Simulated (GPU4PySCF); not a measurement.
W(Cp)2(H)2 (C10H12W), SMILES [WH2+2].c1ccc[cH-]1.c1[cH-]ccc1 (of its parts, which are bonded in the computed structure), neutral, multiplicity 1.

Geometry optimised at B3LYP-D3(BJ)/def2-TZVP. The spin state was assumed, not searched. The isomer is the one that the SMILES or the coordinates give; other isomers of the formula were not compared. The def2 effective core potentials stand for the cores of W; spin–orbit coupling is left out.

Vertical ionisation energy (IE) and electron affinity (EA) in eV. Rows of orbital energies are one-electron estimates. Where ΔSCF, EOM or ADC give a negative EA the extra electron is unbound and the value depends on the basis.

```json
[
 {"level": "−ε(HOMO), −ε(LUMO), ωB97M-V/def2-TZVPD (GPU4PySCF)", "IE": "6.87", "EA": "-0.95"},
 {"level": "−ε(HOMO), −ε(LUMO), PBE/def2-TZVPD (GPU4PySCF)", "IE": "3.79", "EA": "0.76"}
]
```
